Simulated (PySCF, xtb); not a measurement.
CH8ClFSi3, SMILES C[Si@H](Cl)[Si@@H](F)[SiH3].

xtb with GFN2-xTB at its own geometry gives an orbital gap of 3.68 eV and a dipole moment of 0.65 D.

Geometry optimised at B3LYP-D3(BJ)/def2-SVP. The structure was generated by enumeration; whether it is a known compound was not checked. Other conformers were not sampled.

What does PySCF with PBE/def2-TZVP give? (The exact figures need the calculation; the answer reports its results.)

gap 4.58 eV (levels -6.62 and -2.04 eV), dipole 0.90 D.
